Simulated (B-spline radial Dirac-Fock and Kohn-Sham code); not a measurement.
# X-ray lines that fill the 3d3/2 vacancy in Md²⁺

System: mendelevium as Md²⁺, [Rn] 5f13, inside a Watson sphere of charge -2 and radius 1.6 Å (a model of the Madelung potential; inside it an electron's potential energy is raised by 18.0 eV).

The run's input, task.json:

```json
{"items": [{
  "Z": 101,
  "q": 2,
  "cfg": [[1, 0, 2], [2, 0, 2], [2, 1, 6], [3, 0, 2], [3, 1, 6], [3, 2, 10], [4, 0, 2], [4, 1, 6], [4, 2, 10], [4, 3, 14], [5, 0, 2], [5, 1, 6], [5, 2, 10], [5, 3, 13], [6, 0, 2], [6, 1, 6]],
  "A": 258,
  "rrms": 5.8921,
  "watson": [-2, 1.6],
  "do": ["binding", "quiet", "decay"],
  "holes": ["K", "L1", "L2", "L3", "M1", "M2", "M3", "M4", "M5", "N1", "N2", "N3", "N4", "N5", "N6", "N7"]
}]}
```

Command: `python xray_run.py task.json out`

These are calculated numbers from a radial finite-basis atomic code; the model is one-electron (LDA, Dirac) transition rates at Dirac-Fock energies.

```tsv
line	multipole	energy (eV)	rate (s⁻¹)	share (%)
Mζ2 (M4-N2)	E1	3065.4	2.03e+13	3.91
M4-N3	E1	3463.0	1.54e+12	0.296
Mβ (M4-N6)	E1	–	4.45e+14	85.5
M4-O2	E1	4502.2	5.03e+12	0.966
M4-O3	E1	4604.0	3.85e+11	0.0740
M4-P2	E1	4853.3	8.39e+11	0.161
M4-O6	E1	4885.8	4.73e+13	9.08
```

The listed lines hold 100.0 % of the radiative rate. A dash stands for an energy that rests on an unreliable hole state. The radiative width is 0.342 eV in the length form and 0.345 eV in the velocity form; the two differ because the transition energies are not eigenvalue differences of the potential that gave the orbitals.
